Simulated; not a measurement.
Reactions of C2H6Sn (`[CH3][Sn][CH3]`).

Gas-phase electronic energies from the program, PBE0-D4/def2-TZVP geometries. CCSD(T)/CBS is the MP2 limit (def2-TZVPP, def2-QZVPP) plus CCSD(T) − MP2 in def2-TZVPP, frozen cores. This one scheme is used for every species, atoms too. Double bonds are as drawn, so ΔE can hold a change between cis and trans. No spin–orbit coupling; open shells (•) take unrestricted orbitals. Spin–orbit coupling would lower the free atoms: a little for C; strongly for Sn. def2 core potentials past Kr. Bonds to Br, Ge, Sn are less sure, by a few kJ/mol each and by 10 to 20 or more in all where they break to atoms, as the def2 sets lack core-valence functions. Scalar relativity is left out up to krypton. One conformer a species, not always the lowest.

Q: Order these by ΔE at CCSD(T)/CBS, lowest first. (Estimate.)
A. `[CH3][Sn][CH3]` + H₂S → `[CH3][Sn][SH]` + CH₄
B. `[CH3][Sn][CH3]` + `C[O][GeH2][SH]` → `C[O][Sn][CH3]` + `[CH3][GeH2][SH]`
C. `[CH3][Sn][CH3]` + `C=CC(F)(F)Cl` → `[CH3][Sn][F]` + `C=CC(C)(F)Cl`
D. `[CH3][Sn][CH3]` + H₂O → `[CH3][Sn][OH]` + CH₄
E. `[CH3][Sn][CH3]` + HBr → `[CH3][Sn][Br]` + CH₄
F. `[CH3][Sn][CH3]` + NH₃ → `[CH3][Sn][NH2]` + CH₄
G. `[CH3][Sn][CH3]` → 2 C• + 6 H• + Sn•
H. `[CH3][Sn][CH3]` + `F/C=C(\F)Cl` → `[CH3][Sn][F]` + `C/C(Cl)=C/F`

A: H (-50.2 kcal/mol), E (-45.1 kcal/mol), C (-39.5 kcal/mol), A (-34.0 kcal/mol), D (-23.6 kcal/mol), F (-19.1 kcal/mol), B (-12.5 kcal/mol), G (+735.1 kcal/mol).

Largest T1 diagnostic: 0.017, for `C[O][Sn][CH3]`.

Wall-clock times of runs on species here (2 to 12 atoms): PBE0-D4/def2-TZVPP single point (18 runs), 0.2 to 5.5 s each on 2 to 4 threads; PBE0-D4/def2-TZVP vibrational analysis (15 runs), 0.8 s to 2.2 min each on 2 to 4 threads, plus one NVIDIA H100 GPU for one of the runs. They ran on various AMD EPYC and Arm Neoverse processors (where recorded). Some hosts and some GPUs were shared, and the program was a development build.
